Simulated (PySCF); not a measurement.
# At²⁺: excitation energy

At²⁺ [Xe] 4f14 5d10 6s2 6p3 (4S) → At²⁺ [Xe] 4f14 5d10 6s1 6p4 (4P), as a difference of total energies. All numbers are calculated (PySCF 2.14, the spin-free X2C one-electron Hamiltonian (Gaussian nucleus), in aug-cc-pwCVTZ-DK3 (11s10p8d5f1g, 125 functions)). Correlated levels: valence: [Xe] 4f14 5d10 frozen; valence and next inner shell: [Kr] 4d10 4f14 frozen. The calculations carry no spin-orbit coupling.

```json
{"method": "UHF", "excitation energy (eV)": "13.629"}
{"method": "LDA", "excitation energy (eV)": "14.179"}
{"method": "PBE", "excitation energy (eV)": "14.032"}
{"method": "PBE0", "excitation energy (eV)": "13.986"}
{"method": "r2SCAN", "excitation energy (eV)": "13.955"}
{"method": "MP2 (valence)", "excitation energy (eV)": "13.484"}
{"method": "SCS-MP2 (valence)", "excitation energy (eV)": "13.454"}
{"method": "MP2 (valence and next inner shell)", "excitation energy (eV)": "14.010"}
{"method": "SCS-MP2 (valence and next inner shell)", "excitation energy (eV)": "13.872"}
```

Q: How much does correlation contribute at MP2 (valence and next inner shell)?

A: 14.010 − (13.629) = 0.381 eV, measured against UHF.

Spin-orbit coupling is strong in these open shells (close to jj coupling). The scalar numbers leave it out and a first-order estimate fails, so it can dominate the gap to the real levels.
